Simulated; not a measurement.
**Nudged elastic band run: CH$_{9}$NOSn**

input.yaml

```yaml
crystal:
  periodic: [false, false, false]
  atoms:
    - { symbol: Sn, position_ang: [-1.685263, -0.467655, -0.776637] }
    - { symbol: "N", position_ang: [-0.613275, -1.289111, 0.801288] }
    - { symbol: H, position_ang: [-0.540007, -0.109773, -1.988057] }
    - { symbol: H, position_ang: [-2.512141, 0.880844, -0.148245] }
    - { symbol: H, position_ang: [-2.81315, -1.626188, -1.379382] }
    - { symbol: H, position_ang: [0.392904, 0.278644, 0.945184] }
    - { symbol: O, position_ang: [0.595035, 1.199441, 0.656138] }
    - { symbol: C, position_ang: [1.880094, 1.188161, 0.060507] }
    - { symbol: H, position_ang: [-0.186551, -2.179326, 0.551803] }
    - { symbol: H, position_ang: [-1.209939, -1.482793, 1.603813] }
    - { symbol: H, position_ang: [1.962123, 0.44161, -0.74375] }
    - { symbol: H, position_ang: [2.05543, 2.173285, -0.376851] }
    - { symbol: H, position_ang: [2.674639, 0.992864, 0.794188] }
basis:
  gaussian: { orbitals: def2-mTZVP }
hamiltonian:
  xc: r2scan
  dispersion: d4
neb:
  order_check: false
  images: 7
  f_tol: 0.03
  max_iterations: 60
  final_atoms:
    - { symbol: Sn, position_ang: [-1.30362292, 0.4628817, -0.99935905] }
    - { symbol: "N", position_ang: [0.12388267, -2.09689154, 1.43903872] }
    - { symbol: H, position_ang: [-0.68232216, -0.78485702, -1.99878266] }
    - { symbol: H, position_ang: [-1.51611968, 1.91368164, -1.88803664] }
    - { symbol: H, position_ang: [-2.68341925, 0.00053153, -0.11434955] }
    - { symbol: H, position_ang: [0.20288627, -1.09283418, 1.27908927] }
    - { symbol: O, position_ang: [0.0591306, 0.84416248, 0.40670669] }
    - { symbol: C, position_ang: [1.33359353, 1.30021065, -0.02889368] }
    - { symbol: H, position_ang: [0.22080262, -2.55231868, 0.53591603] }
    - { symbol: H, position_ang: [-0.82441108, -2.27441746, 1.75806304] }
    - { symbol: H, position_ang: [1.84816858, 0.56336765, -0.66385493] }
    - { symbol: H, position_ang: [1.27012291, 2.24771317, -0.58359685] }
    - { symbol: H, position_ang: [1.95120692, 1.46877306, 0.85805861] }
  initial_path:
    images:
      - { positions_ang: [[-1.685263, -0.467655, -0.776637], [-0.613275, -1.289111, 0.801288], [-0.540007, -0.109773, -1.988057], [-2.512141, 0.880844, -0.148245], [-2.81315, -1.626188, -1.379382], [0.392904, 0.278644, 0.945184], [0.595035, 1.199441, 0.656138], [1.880094, 1.188161, 0.060507], [-0.186551, -2.179326, 0.551803], [-1.209939, -1.482793, 1.603813], [1.962123, 0.44161, -0.74375], [2.05543, 2.173285, -0.376851], [2.674639, 0.992864, 0.794188]] }
      - { positions_ang: [[-1.62305027, -0.37275705, -0.790942], [-0.57492977, -1.31807832, 0.84807089], [-0.50982476, -0.0922229, -2.03929474], [-2.45010973, 0.98265541, -0.19597915], [-2.76789381, -1.54263215, -1.33313271], [0.35561069, 0.14329498, 0.96098696], [0.53411412, 1.11877705, 0.60294387], [1.81941363, 1.17264597, 0.04173702], [-0.13067674, -2.19642693, 0.60228766], [-1.16694477, -1.50447654, 1.65159289], [1.95935953, 0.43435196, -0.75430116], [1.96170174, 2.16267232, -0.39353781], [2.59312915, 1.0121992, 0.79956728]] }
      - { positions_ang: [[-1.56083754, -0.27785911, -0.80524701], [-0.53658454, -1.34704564, 0.89485378], [-0.47964252, -0.0746728, -2.09053247], [-2.38807845, 1.08446682, -0.24371331], [-2.72263761, -1.45907629, -1.28688341], [0.31831739, 0.00794596, 0.97678993], [0.47319325, 1.0381131, 0.54974975], [1.75873325, 1.15713094, 0.02296703], [-0.07480249, -2.21352785, 0.65277232], [-1.12395055, -1.52616008, 1.69937279], [1.95659605, 0.42709392, -0.76485232], [1.86797347, 2.15205965, -0.41022463], [2.51161929, 1.0315344, 0.80494656]] }
      - { positions_ang: [[-1.49862481, -0.18296116, -0.81955201], [-0.49823931, -1.37601296, 0.94163667], [-0.44946028, -0.05712271, -2.14177021], [-2.32604718, 1.18627823, -0.29144746], [-2.67738142, -1.37552044, -1.24063412], [0.28102408, -0.12740306, 0.99259289], [0.41227237, 0.95744914, 0.49655562], [1.69805288, 1.1416159, 0.00419705], [-0.01892823, -2.23062878, 0.70325698], [-1.08095632, -1.54784363, 1.74715268], [1.95383258, 0.41983587, -0.77540348], [1.77424521, 2.14144697, -0.42691144], [2.43010944, 1.0508696, 0.81032584]] }
      - { positions_ang: [[-1.43641208, -0.08806321, -0.83385701], [-0.45989408, -1.40498028, 0.98841956], [-0.41927805, -0.03957261, -2.19300795], [-2.2640159, 1.28808964, -0.33918161], [-2.63212522, -1.29196458, -1.19438483], [0.24373078, -0.26275208, 1.00839586], [0.3513515, 0.87678519, 0.44336149], [1.63737251, 1.12610087, -0.01457294], [0.03694602, -2.24772971, 0.75374163], [-1.0379621, -1.56952717, 1.79493258], [1.9510691, 0.41257783, -0.78595465], [1.68051694, 2.1308343, -0.44359826], [2.34859958, 1.07020481, 0.81570513]] }
      - { positions_ang: [[-1.40321479, 0.04967302, -0.87523252], [-0.31394989, -1.5779581, 1.10107435], [-0.48503908, -0.22589371, -2.14445163], [-2.07704185, 1.44448764, -0.72639537], [-2.64494873, -0.96884055, -0.92437601], [0.23351965, -0.4702726, 1.07606921], [0.27829627, 0.86862951, 0.43419779], [1.56142777, 1.16962832, -0.01815312], [0.08291017, -2.32387695, 0.69928523], [-0.98457435, -1.74574974, 1.78571519], [1.92534397, 0.45027529, -0.75542972], [1.57791843, 2.16005401, -0.47859791], [2.24925142, 1.16984687, 0.8262935]] }
      - { positions_ang: [[-1.3700175, 0.18740925, -0.91660803], [-0.1680057, -1.75093591, 1.21372914], [-0.55080011, -0.41221481, -2.0958953], [-1.89006779, 1.60088564, -1.11360913], [-2.65777224, -0.64571652, -0.65436719], [0.22330852, -0.67779313, 1.14374257], [0.20524105, 0.86047384, 0.42503409], [1.48548302, 1.21315576, -0.02173331], [0.12887432, -2.4000242, 0.64482883], [-0.93118659, -1.92197232, 1.77649781], [1.89961884, 0.48797274, -0.72490479], [1.47531992, 2.18927373, -0.51359755], [2.14990325, 1.26948893, 0.83688187]] }
      - { positions_ang: [[-1.33682021, 0.32514548, -0.95798354], [-0.02206152, -1.92391373, 1.32638393], [-0.61656113, -0.59853592, -2.04733898], [-1.70309373, 1.75728364, -1.50082288], [-2.67059574, -0.3225925, -0.38435837], [0.21309739, -0.88531365, 1.21141592], [0.13218582, 0.85231816, 0.41587039], [1.40953828, 1.25668321, -0.0253135], [0.17483847, -2.47617144, 0.59037243], [-0.87779884, -2.09819489, 1.76728042], [1.87389371, 0.52567019, -0.69437986], [1.37272142, 2.21849345, -0.5485972], [2.05055509, 1.369131, 0.84747024]] }
      - { positions_ang: [[-1.30362292, 0.4628817, -0.99935905], [0.12388267, -2.09689154, 1.43903872], [-0.68232216, -0.78485702, -1.99878266], [-1.51611968, 1.91368164, -1.88803664], [-2.68341925, 0.00053153, -0.11434955], [0.20288627, -1.09283418, 1.27908927], [0.0591306, 0.84416248, 0.40670669], [1.33359353, 1.30021065, -0.02889368], [0.22080262, -2.55231868, 0.53591603], [-0.82441108, -2.27441746, 1.75806304], [1.84816858, 0.56336765, -0.66385493], [1.27012291, 2.24771317, -0.58359685], [1.95120692, 1.46877306, 0.85805861]] }
```

Run as:

```bash
$ dft run input.yaml --threads 4 --pin off --max-ram 5120MiB --backend cpu --events-out ev --progress --plain --runs-dir out
```

Output, in part (warnings, iteration lines):

```
NEB end point (image 0): max|allowed force component| = 1.611e-2 eV/Å (the criterion of neb.relax_end_points is 1.000e-2)
NEB end point (image 8): max|allowed force component| = 2.745e-2 eV/Å (the criterion of neb.relax_end_points is 1.000e-2)
NEB iter   1: max|band force component| = 7.827e0 eV/Å  barrier→ = 1.9231 eV  barrier← = 1.9757 eV  Δτ_max = 0.2000 Å  (264 SCF iters)
NEB iter   2: max|band force component| = 2.531e0 eV/Å  barrier→ = 0.7410 eV  barrier← = 0.7935 eV  Δτ_max = 0.2000 Å  (247 SCF iters)
NEB iter   3: max|band force component| = 1.600e0 eV/Å  barrier→ = 0.6874 eV  barrier← = 0.7399 eV  Δτ_max = 0.2000 Å  (226 SCF iters)
NEB iter   4: max|band force component| = 1.714e0 eV/Å  barrier→ = 0.5471 eV  barrier← = 0.5996 eV  Δτ_max = 0.1013 Å  (212 SCF iters)
NEB iter   5: max|band force component| = 1.070e0 eV/Å  barrier→ = 0.5029 eV  barrier← = 0.5554 eV  Δτ_max = 0.1011 Å  (211 SCF iters)
NEB iter   6: max|band force component| = 7.957e-1 eV/Å  barrier→ = 0.5013 eV  barrier← = 0.5538 eV  Δτ_max = 0.1007 Å  (219 SCF iters)
NEB iter   7: max|band force component| = 3.985e-1 eV/Å  barrier→ = 0.5026 eV  barrier← = 0.5552 eV  CI = image 3  Δτ_max = 0.1002 Å  (218 SCF iters)
NEB iter   8: max|band force component| = 3.864e-1 eV/Å  barrier→ = 0.5150 eV  barrier← = 0.5676 eV  CI = image 3  Δτ_max = 0.1000 Å  (219 SCF iters)
NEB iter   9: max|band force component| = 2.835e-1 eV/Å  barrier→ = 0.5291 eV  barrier← = 0.5817 eV  CI = image 3  Δτ_max = 0.1985 Å  (218 SCF iters)
NEB iter  10: max|band force component| = 3.337e-1 eV/Å  barrier→ = 0.5581 eV  barrier← = 0.6106 eV  CI = image 3  Δτ_max = 0.1001 Å  (217 SCF iters)
NEB iter  11: max|band force component| = 3.462e-1 eV/Å  barrier→ = 0.5408 eV  barrier← = 0.5934 eV  CI = image 3  Δτ_max = 0.1002 Å  (222 SCF iters)
NEB iter  12: max|band force component| = 6.765e-1 eV/Å  barrier→ = 0.5240 eV  barrier← = 0.5765 eV  CI = image 3  Δτ_max = 0.0504 Å  (216 SCF iters)
NEB iter  13: max|band force component| = 1.649e-1 eV/Å  barrier→ = 0.5174 eV  barrier← = 0.5699 eV  CI = image 3  Δτ_max = 0.1001 Å  (222 SCF iters)
NEB iter  14: max|band force component| = 1.243e-1 eV/Å  barrier→ = 0.5079 eV  barrier← = 0.5605 eV  CI = image 3  Δτ_max = 0.1001 Å  (217 SCF iters)
NEB iter  15: max|band force component| = 1.253e-1 eV/Å  barrier→ = 0.5037 eV  barrier← = 0.5562 eV  CI = image 3  Δτ_max = 0.0502 Å  (219 SCF iters)
NEB iter  16: max|band force component| = 1.485e-1 eV/Å  barrier→ = 0.5022 eV  barrier← = 0.5548 eV  CI = image 3  Δτ_max = 0.0251 Å  (220 SCF iters)
NEB iter  17: max|band force component| = 8.039e-2 eV/Å  barrier→ = 0.5016 eV  barrier← = 0.5542 eV  CI = image 3  Δτ_max = 0.0251 Å  (225 SCF iters)
NEB iter  18: max|band force component| = 6.160e-2 eV/Å  barrier→ = 0.5011 eV  barrier← = 0.5536 eV  CI = image 3  Δτ_max = 0.0251 Å  (226 SCF iters)
NEB iter  19: max|band force component| = 6.999e-2 eV/Å  barrier→ = 0.5006 eV  barrier← = 0.5532 eV  CI = image 3  Δτ_max = 0.0251 Å  (224 SCF iters)
NEB iter  20: max|band force component| = 8.075e-2 eV/Å  barrier→ = 0.5003 eV  barrier← = 0.5529 eV  CI = image 3  Δτ_max = 0.0251 Å  (227 SCF iters)
NEB iter  21: max|band force component| = 8.084e-2 eV/Å  barrier→ = 0.5000 eV  barrier← = 0.5526 eV  CI = image 3  Δτ_max = 0.0251 Å  (225 SCF iters)
NEB iter  22: max|band force component| = 7.596e-2 eV/Å  barrier→ = 0.4998 eV  barrier← = 0.5523 eV  CI = image 3  Δτ_max = 0.0505 Å  (224 SCF iters)
NEB iter  23: max|band force component| = 6.738e-2 eV/Å  barrier→ = 0.4995 eV  barrier← = 0.5520 eV  CI = image 3  Δτ_max = 0.0505 Å  (222 SCF iters)
NEB iter  24: max|band force component| = 8.551e-2 eV/Å  barrier→ = 0.4992 eV  barrier← = 0.5517 eV  CI = image 3  Δτ_max = 0.0251 Å  (221 SCF iters)
NEB iter  25: max|band force component| = 6.617e-2 eV/Å  barrier→ = 0.4989 eV  barrier← = 0.5514 eV  CI = image 3  Δτ_max = 0.0251 Å  (226 SCF iters)
NEB iter  26: max|band force component| = 6.734e-2 eV/Å  barrier→ = 0.4985 eV  barrier← = 0.5511 eV  CI = image 3  Δτ_max = 0.0251 Å  (227 SCF iters)
NEB iter  27: max|band force component| = 5.790e-2 eV/Å  barrier→ = 0.4982 eV  barrier← = 0.5508 eV  CI = image 3  Δτ_max = 0.0251 Å  (227 SCF iters)
NEB iter  28: max|band force component| = 5.226e-2 eV/Å  barrier→ = 0.4979 eV  barrier← = 0.5505 eV  CI = image 3  Δτ_max = 0.0250 Å  (226 SCF iters)
NEB iter  29: max|band force component| = 5.588e-2 eV/Å  barrier→ = 0.4977 eV  barrier← = 0.5502 eV  CI = image 3  Δτ_max = 0.0250 Å  (227 SCF iters)
NEB iter  30: max|band force component| = 5.907e-2 eV/Å  barrier→ = 0.4974 eV  barrier← = 0.5500 eV  CI = image 3  Δτ_max = 0.0500 Å  (227 SCF iters)
NEB iter  31: max|band force component| = 7.624e-2 eV/Å  barrier→ = 0.4972 eV  barrier← = 0.5497 eV  CI = image 3  Δτ_max = 0.0501 Å  (225 SCF iters)
NEB iter  32: max|band force component| = 8.034e-2 eV/Å  barrier→ = 0.4969 eV  barrier← = 0.5495 eV  CI = image 3  Δτ_max = 0.0500 Å  (223 SCF iters)
NEB iter  33: max|band force component| = 1.015e-1 eV/Å  barrier→ = 0.4968 eV  barrier← = 0.5493 eV  CI = image 3  Δτ_max = 0.0501 Å  (223 SCF iters)
NEB iter  34: max|band force component| = 1.090e-1 eV/Å  barrier→ = 0.4967 eV  barrier← = 0.5492 eV  CI = image 3  Δτ_max = 0.0500 Å  (226 SCF iters)
NEB iter  35: max|band force component| = 1.201e-1 eV/Å  barrier→ = 0.4966 eV  barrier← = 0.5492 eV  CI = image 3  Δτ_max = 0.0502 Å  (226 SCF iters)
NEB iter  36: max|band force component| = 1.194e-1 eV/Å  barrier→ = 0.4965 eV  barrier← = 0.5491 eV  CI = image 3  Δτ_max = 0.0502 Å  (225 SCF iters)
NEB iter  37: max|band force component| = 1.202e-1 eV/Å  barrier→ = 0.4965 eV  barrier← = 0.5491 eV  CI = image 3  Δτ_max = 0.0502 Å  (226 SCF iters)
NEB iter  38: max|band force component| = 1.253e-1 eV/Å  barrier→ = 0.4965 eV  barrier← = 0.5490 eV  CI = image 3  Δτ_max = 0.0502 Å  (224 SCF iters)
NEB iter  39: max|band force component| = 1.251e-1 eV/Å  barrier→ = 0.4965 eV  barrier← = 0.5490 eV  CI = image 3  Δτ_max = 0.0502 Å  (224 SCF iters)
NEB iter  40: max|band force component| = 1.252e-1 eV/Å  barrier→ = 0.4964 eV  barrier← = 0.5490 eV  CI = image 3  Δτ_max = 0.0503 Å  (219 SCF iters)
NEB iter  41: max|band force component| = 1.179e-1 eV/Å  barrier→ = 0.4963 eV  barrier← = 0.5489 eV  CI = image 3  Δτ_max = 0.0501 Å  (224 SCF iters)
NEB iter  42: max|band force component| = 1.248e-1 eV/Å  barrier→ = 0.4963 eV  barrier← = 0.5489 eV  CI = image 3  Δτ_max = 0.0502 Å  (226 SCF iters)
NEB iter  43: max|band force component| = 1.003e-1 eV/Å  barrier→ = 0.4963 eV  barrier← = 0.5489 eV  CI = image 3  Δτ_max = 0.0502 Å  (225 SCF iters)
NEB iter  44: max|band force component| = 1.094e-1 eV/Å  barrier→ = 0.4963 eV  barrier← = 0.5489 eV  CI = image 3  Δτ_max = 0.0502 Å  (226 SCF iters)
NEB iter  45: max|band force component| = 9.896e-2 eV/Å  barrier→ = 0.4963 eV  barrier← = 0.5489 eV  CI = image 3  Δτ_max = 0.0501 Å  (226 SCF iters)
NEB iter  46: max|band force component| = 9.132e-2 eV/Å  barrier→ = 0.4963 eV  barrier← = 0.5489 eV  CI = image 3  Δτ_max = 0.0500 Å  (226 SCF iters)
NEB iter  47: max|band force component| = 9.420e-2 eV/Å  barrier→ = 0.4963 eV  barrier← = 0.5489 eV  CI = image 3  Δτ_max = 0.0501 Å  (226 SCF iters)
NEB iter  48: max|band force component| = 9.455e-2 eV/Å  barrier→ = 0.4963 eV  barrier← = 0.5489 eV  CI = image 3  Δτ_max = 0.0500 Å  (226 SCF iters)
NEB iter  49: max|band force component| = 7.484e-2 eV/Å  barrier→ = 0.4963 eV  barrier← = 0.5489 eV  CI = image 3  Δτ_max = 0.1001 Å  (227 SCF iters)
NEB iter  50: max|band force component| = 1.112e-1 eV/Å  barrier→ = 0.4963 eV  barrier← = 0.5489 eV  CI = image 3  Δτ_max = 0.0501 Å  (224 SCF iters)
NEB iter  51: max|band force component| = 8.943e-2 eV/Å  barrier→ = 0.4963 eV  barrier← = 0.5489 eV  CI = image 3  Δτ_max = 0.0500 Å  (227 SCF iters)
NEB iter  52: max|band force component| = 8.046e-2 eV/Å  barrier→ = 0.4963 eV  barrier← = 0.5489 eV  CI = image 3  Δτ_max = 0.0500 Å  (228 SCF iters)
NEB iter  53: max|band force component| = 8.265e-2 eV/Å  barrier→ = 0.4963 eV  barrier← = 0.5489 eV  CI = image 3  Δτ_max = 0.0500 Å  (226 SCF iters)
NEB iter  54: max|band force component| = 7.920e-2 eV/Å  barrier→ = 0.4963 eV  barrier← = 0.5489 eV  CI = image 3  Δτ_max = 0.0500 Å  (227 SCF iters)
NEB iter  55: max|band force component| = 7.152e-2 eV/Å  barrier→ = 0.4963 eV  barrier← = 0.5489 eV  CI = image 3  Δτ_max = 0.0499 Å  (228 SCF iters)
NEB iter  56: max|band force component| = 6.756e-2 eV/Å  barrier→ = 0.4963 eV  barrier← = 0.5489 eV  CI = image 3  Δτ_max = 0.0995 Å  (226 SCF iters)
NEB iter  57: max|band force component| = 5.513e-2 eV/Å  barrier→ = 0.4963 eV  barrier← = 0.5489 eV  CI = image 3  Δτ_max = 0.0998 Å  (226 SCF iters)
NEB iter  58: max|band force component| = 8.856e-2 eV/Å  barrier→ = 0.4963 eV  barrier← = 0.5489 eV  CI = image 3  Δτ_max = 0.0500 Å  (225 SCF iters)
NEB iter  59: max|band force component| = 7.541e-2 eV/Å  barrier→ = 0.4963 eV  barrier← = 0.5489 eV  CI = image 3  Δτ_max = 0.0501 Å  (229 SCF iters)
NEB iter  60: max|band force component| = 7.864e-2 eV/Å  barrier→ = 0.4963 eV  barrier← = 0.5489 eV  CI = image 3  Δτ_max = 0.0251 Å  (228 SCF iters)
Error: NEB band did not converge after 60 iterations: max|band force component| = 7.86e-2 eV/Å (threshold 3.0e-2); raise `neb.max_iterations` in a new run, which can start from the last band evaluated (`neb.initial_path`, with `crystal.atoms` and `neb.final_atoms` set to its first and last images), …
```

The run ended unconverged. The band didn't meet its force threshold, so its energies are provisional: the largest band force was still 0.08 eV/Å, and over the last iterations the top stayed at 0.50 eV. Neighbouring images lie up to 4.0 Å apart, so the band is torn or far too coarse. Inner images lie below an end point, which means an intermediate or an end that isn't the lowest structure nearby. The orbitals stay closed-shell, which can raise the energy where a bond breaks towards radicals; this wasn't checked here.

Final band (atoms are numbered from 1 in the order of the input):

```tsv
image	path coordinate (Å)	energy (eV)	Sn1–N2 (Å)	H6–O7 (Å)	Sn1–O7 (Å)
0	0.00	0.00	2.08	0.99	3.17
1	0.70	0.01	2.08	0.99	3.00
2	1.40	0.08	2.10	1.00	2.72
3	2.11	0.50	2.20	1.29	2.35
4	6.08	-0.20	2.71	3.06	2.01
5	10.07	-0.07	2.60	2.81	2.03
6	14.05	-0.19	2.76	2.67	2.01
7	18.04	-0.05	4.33	2.10	1.99
8	22.02	-0.05	3.81	2.13	1.99
```

Time of the run: 28 min on 4 threads of Arm Neoverse N1, on a shared host, peak memory 0.23 GiB.
